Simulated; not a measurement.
Results of a calculation; reference values are marked as such.
Sc3+, 18 electrons, occupied as [Ar].

Level of theory: Dirac Kohn-Sham, exchange-only PBE, spin-unpolarised, spherical densities, finite nucleus; Fermi nuclear charge, rms radius 3.5459 fm (a radial shooting solver on a logarithmic mesh with Libxc functionals).

Energy parts (eV):
| part | energy |
|---|---|
| total | -20726.151 |
| kinetic | 20928.651 |
| electron-nucleus | -48724.425 |
| Hartree | 8085.152 |
| exchange | -1015.529 |

Orbitals (lengths in bohr, moments of r in powers of bohr; <r^-3> diverges for s and p1/2):
\begin{tabular}{lrrrr}
orbital & occ. & eigenvalue (eV) & <r^-3> & small-component weight \\ \hline
1s1/2 & 2 & -4428.695 & - & 5.65e-03 \\
2s1/2 & 2 & -506.0258 & - & 9.64e-04 \\
2p1/2 & 2 & -423.1054 & - & 9.44e-04 \\
2p3/2 & 4 & -418.4635 & 219.9 & 9.34e-04 \\
3s1/2 & 2 & -85.0454 & - & 2.01e-04 \\
3p1/2 & 2 & -63.6523 & - & 1.74e-04 \\
3p3/2 & 4 & -63.1090 & 25.90 & 1.72e-04 \\
\end{tabular}

The highest occupied level is 3p3/2 at -63.109 eV. The density falls to 0.001 e/bohr^3 at r = 2.75 bohr. For comparison, the ionisation energy in NIST's Atomic Spectra Database is 73.489 eV (measured). In exact Kohn-Sham theory the highest level is minus the ionisation energy, but local and semilocal functionals leave it too shallow, through self-interaction and a potential that decays too fast; potentials with the right tail come closer. Summed over all electrons, <r^2> = 12.58 bohr^2, which gives a Langevin (diamagnetic) susceptibility term of -9.96 x 10^-6 cm^3/mol.

Timing: the run behind this needed 0.08 s of wall time on one thread (processor not recorded).
